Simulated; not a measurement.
Reactions of `C#[C][InH][NH2]`.

Gas-phase electronic energies from the program, PBE0-D4/def2-TZVP geometries. CBS: MP2 limit from def2 TZ/QZ plus the TZ coupled-cluster correction, frozen cores. DFT in def2-TZVPP. B3LYP here is the variant with VWN-RPA as its local correlation; programs differ in this. def2 core potentials past Kr. For Ge, In, Se outer-core shells are correlated without core-valence functions, which leaves a few kJ/mol of doubt a bond. Scalar relativity is left out up to krypton. One conformer a species, not always the lowest.

```csv
reaction,B3LYP-D4 (kJ/mol),CCSD(T)/CBS(def2) (kJ/mol)
`C#[C][InH][NH2]` + `CC(C)C` → `C#CC(C)(C)C` + `[NH2][InH2]`,39,47
`C#[C][InH][NH2]` + `OC[SeH]` → `[NH2][InH][OH]` + `C#CC[SeH]`,-63,-63
`C#[C][InH][NH2]` + `[Cl][GeH2][Cl]` → `[NH2][InH][Cl]` + `C#[C][GeH2][Cl]`,-40,-41
`C#[C][InH][NH2]` + ethanol → `C#COCC` + `[NH2][InH2]`,92,117
```

Largest T1 diagnostic: 0.016, for `[NH2][InH][OH]`.

Wall-clock times of runs on species here: PBE0-D4/def2-TZVP vibrational analysis (11 runs), 29 s to 2.8 min each. They ran on 2 to 4 threads of various AMD EPYC, Arm Neoverse and Intel Xeon processors (where recorded), plus one NVIDIA H100 GPU for one of the runs. Some shared hosts and GPUs; development build.
